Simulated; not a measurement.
Question: Pa4+, configuration [Rn] 7s1 (not the ground configuration). Calculated with a radial shooting solver on a logarithmic mesh with Libxc functionals: Dirac Kohn-Sham, PBE, spin-unpolarised, spherical densities, finite nucleus; Fermi nuclear charge, rms radius 5.6995 fm.

Spin-orbit splittings of the eigenvalues, e(l+1/2) - e(l-1/2), with zeta = 2 splitting/(2l+1) and mean radii in bohr:

shell  occ.  splitting (eV)  zeta (eV)  <r> j=l-1/2  <r> j=l+1/2
2p        6            3625       2417      0.04661      0.05670
3p        6           832.7      555.1       0.1406       0.1588
3d       10           170.0      67.98       0.1370       0.1424
4p        6           215.9      143.9       0.3242       0.3605
4d       10           39.84      15.94       0.3578       0.3688
4f       14           10.27      2.936       0.3595       0.3650
5p        6           50.51      33.67       0.7102       0.7880
5d       10           7.558      3.023       0.8835       0.9105
6p        6               ?          ?        1.601        1.781
6d        0           1.100     0.4400        2.268        2.332
7p        0           2.335      1.557        3.388        3.681

Estimate the 6p splitting.

Answer: 9.728 eV (zeta = 6.485 eV).

The run behind this took 0.17 s on one thread of Arm Neoverse V2. The host was shared with other jobs, which can slow a run.
